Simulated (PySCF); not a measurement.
Someone meant to run PySCF with DF-MP2/cc-pVDZ on CH$_{5}$FOSi, singlet, geometry from GFN2-xTB.

Input for PySCF:
```python
from pyscf import gto, scf, mp

mol = gto.M(
    atom='''
Si    0.13646255   -0.19920830    0.28491332
C     1.34040274    0.70438131   -0.85933678
O    -0.77538189   -1.31273429   -0.45175775
F    -0.86736644    0.93034814    0.86423853
H     0.69967693   -0.90219834    1.41522491
H     2.00218829    0.01012581   -1.36839396
H     1.96162429    1.40069433   -0.30453314
H     0.81511623    1.27730932   -1.62100285
H    -1.42214489   -1.09456160   -1.11814543
''',
    basis='cc-pvdz',
    verbose=4,
)

mf = scf.RHF(mol)
mf = mf.density_fit(auxbasis='def2-universal-jkfit')
mf.kernel()

pt = mp.MP2(mf, frozen=[1, 2, 3, 4, 5, 6, 7, 8])
pt.kernel()
print('E(MP2) = %.10f' % pt.e_tot)
```

It wrote (shortened):

```
PySCF version 2.14.0

[INPUT] verbose = 4
[INPUT] num. atoms = 9
[INPUT] num. electrons = 42
[INPUT] charge = 0
[INPUT] spin (= nelec alpha-beta = 2S) = 0
[INPUT] symmetry False subgroup None
[INPUT] Mole.unit = angstrom
[INPUT] Symbol           X                Y                Z      unit          X                Y                Z       unit  Magmom
[INPUT]  1 Si     0.136462550000  -0.199208300000   0.284913320000 AA    0.257876845760  -0.376449128740   0.538408144041 Bohr   0.0
[INPUT]  2 C      1.340402740000   0.704381310000  -0.859336780000 AA    2.532994075217   1.331087763162  -1.623911162966 Bohr   0.0
[INPUT]  3 O     -0.775381890000  -1.312734290000  -0.451757750000 AA   -1.465259414048  -2.480708282425  -0.853698422150 Bohr   0.0
[INPUT]  4 F     -0.867366440000   0.930348140000   0.864238530000 AA   -1.639085021239   1.758103185099   1.633174127997 Bohr   0.0
[INPUT]  5 H      0.699676930000  -0.902198340000   1.415224910000 AA    1.322197773376  -1.704907772637   2.674387484562 Bohr   0.0
[INPUT]  6 H      2.002188290000   0.010125810000  -1.368393960000 AA    3.783587517911   0.019135007689  -2.585889814909 Bohr   0.0
[INPUT]  7 H      1.961624290000   1.400694330000  -0.304533140000 AA    3.706932667394   2.646928667931  -0.575484230454 Bohr   0.0
[INPUT]  8 H      0.815116230000   1.277309320000  -1.621002850000 AA    1.540346434388   2.413764791154  -3.063251433639 Bohr   0.0
[INPUT]  9 H     -1.422144890000  -1.094561600000  -1.118145430000 AA   -2.687464351550  -2.068421650466  -2.112988630134 Bohr   0.0

nuclear repulsion = 182.717935455924
number of shells = 35
number of NR pGTOs = 154
number of NR cGTOs = 85
basis = cc-pvdz
ecp = {}

******** <class 'pyscf.df.df_jk.DFRHF'> ********
method = DFRHF
initial guess = minao
damping factor = 0
level_shift factor = 0
DIIS = <class 'pyscf.scf.diis.CDIIS'>
diis_start_cycle = 1
diis_space = 8
diis_damp = 0
SCF conv_tol = 1e-09
SCF conv_tol_grad = None
SCF max_cycles = 50
direct_scf = False
Set gradient conv threshold to 3.16228e-05
Initial guess from minao.
******** <class 'pyscf.df.df.DF'> ********
auxbasis = def2-universal-jkfit
init E= -504.331605184754
  HOMO = -0.34510908216368  LUMO = 0.0882559259768119  gap/eV = 11.79246
cycle= 1 E= -504.045288741263  delta_E= 0.286  |g|= 0.648  |ddm|= 2.35
  HOMO = -0.435072414465045  LUMO = 0.161348186547996  gap/eV = 16.22943
cycle= 2 E= -504.111245043741  delta_E= -0.066  |g|= 0.366  |ddm|= 0.641
  HOMO = -0.452270693215754  LUMO = 0.166153248490475  gap/eV = 16.82817
cycle= 3 E= -504.133976427042  delta_E= -0.0227  |g|= 0.0438  |ddm|= 0.222
  HOMO = -0.4501443434384  LUMO = 0.171548067726675  gap/eV = 16.91711
cycle= 4 E= -504.134645614735  delta_E= -0.000669  |g|= 0.00675  |ddm|= 0.0525
  HOMO = -0.451168714532294  LUMO = 0.171401529875586  gap/eV = 16.94100
cycle= 5 E= -504.134666885428  delta_E= -2.13e-05  |g|= 0.00146  |ddm|= 0.0111
  HOMO = -0.451364865650053  LUMO = 0.171385909970808  gap/eV = 16.94591
cycle= 6 E= -504.134667967155  delta_E= -1.08e-06  |g|= 0.000567  |ddm|= 0.00252
  HOMO = -0.451384820276649  LUMO = 0.171383653113276  gap/eV = 16.94639
cycle= 7 E= -504.134668073585  delta_E= -1.06e-07  |g|= 0.00017  |ddm|= 0.000687
  HOMO = -0.451390126701983  LUMO = 0.171388835821955  gap/eV = 16.94668
cycle= 8 E= -504.134668084946  delta_E= -1.14e-08  |g|= 4.37e-05  |ddm|= 0.000253
  HOMO = -0.451392413682528  LUMO = 0.171387437940689  gap/eV = 16.94670
cycle= 9 E= -504.134668085843  delta_E= -8.97e-10  |g|= 1.18e-05  |ddm|= 6.7e-05
  HOMO = -0.451389244141573  LUMO = 0.171388435773266  gap/eV = 16.94664
Extra cycle  E= -504.134668085906  delta_E= -6.26e-11  |g|= 5.08e-06  |ddm|= 1.61e-05
converged SCF energy = -504.134668085906

******** <class 'pyscf.mp.dfmp2.DFRMP2'> ********
nocc = 13, nmo = 77
frozen orbitals [1, 2, 3, 4, 5, 6, 7, 8]
E(DFRMP2) = -504.697741043838  E_corr = -0.563072957931386
E(SCS-DFRMP2) = -504.687621482757  E_corr = -0.552953396850619
E_corr(same-spin) = -0.141616330000436
E_corr(oppo-spin) = -0.42145662793095
E(MP2) = -504.6977410438
```

Diagnose this run.

The frozen orbitals were listed from 1, but PySCF counts from 0. The run ends without an error, but with the wrong result: -504.69774 Eh against -504.75064 Eh for the correct input (33.19 kcal/mol). Signs: MP2 correlation energy -0.5631 Eh in place of -0.6160 Eh. Mend: frozen=8.
```diff
-pt = mp.MP2(mf, frozen=[1, 2, 3, 4, 5, 6, 7, 8])
+pt = mp.MP2(mf, frozen=8)
 pt.kernel()
```
